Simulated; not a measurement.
Isoelectronic series with 30 electrons, each ion in its NIST ground configuration. Calculated with a radial shooting solver on a logarithmic mesh with Libxc functionals: Dirac Kohn-Sham, PBE, spin-unpolarised, spherical densities, finite nucleus; Fermi nuclear charge, rms radius of each element as measured or else 0.836 A^(1/3) + 0.57 fm. Total energies (hartree) and mean radii <r> (bohr) (* marks an orbital that is empty in some or all of the ions):

ion    configuration  E (hartree)  4p1/2*   4s1/2   3d5/2
W44+   [Ar] 3d10 4s2  -14852.7030  0.3878  0.3921  0.1788
Re45+  [Ar] 3d10 4s2  -15321.8930  0.3800  0.3845  0.1757
Os46+  [Ar] 3d10 4s2  -15799.8685  0.3725  0.3772  0.1728
Ir47+  [Ar] 3d10 4s2  -16286.8267  0.3653  0.3701  0.1699
Pt48+  [Ar] 3d10 4s2  -16782.7995  0.3583  0.3632  0.1671
Au49+  [Ar] 3d10 4s2  -17287.9566  0.3515  0.3565  0.1644
Hg50+  [Ar] 3d10 4s2  -17802.3842  0.3449  0.3500  0.1618
Tl51+  [Ar] 3d10 4s2  -18326.2586  0.3385  0.3437  0.1593
Pb52+  [Ar] 3d10 4s2  -18859.6702  0.3323  0.3376  0.1569
Bi53+  [Ar] 3d10 4s2  -19402.7902  0.3263  0.3316  0.1545
Po54+  [Ar] 3d10 4s2  -19955.7122  0.3204  0.3259  0.1522
At55+  [Ar] 3d10 4s2  -20518.7751  0.3147  0.3202  0.1500
Rn56+  [Ar] 3d10 4s2  -21091.5749  0.3092  0.3148  0.1478
Fr57+  [Ar] 3d10 4s2  -21675.0491  0.3038  0.3095  0.1457
Ra58+  [Ar] 3d10 4s2  -22268.9632  0.2986  0.3043  0.1436
Ac59+  [Ar] 3d10 4s2  -22873.8155  0.2935  0.2992  0.1416
Th60+  [Ar] 3d10 4s2  -23488.9717  0.2885  0.2943  0.1397
Pa61+  [Ar] 3d10 4s2  -24115.9456  0.2837  0.2895  0.1378
U62+   [Ar] 3d10 4s2  -24753.1954  0.2790  0.2848  0.1360
Np63+  [Ar] 3d10 4s2  -25403.1565  0.2743  0.2802  0.1342
Pu64+  [Ar] 3d10 4s2  -26063.5364  0.2698  0.2757  0.1324

Timing: 21 timed runs behind this took 0.07 to 0.08 s of wall time each (median 0.08 s), on one thread (processor not recorded).
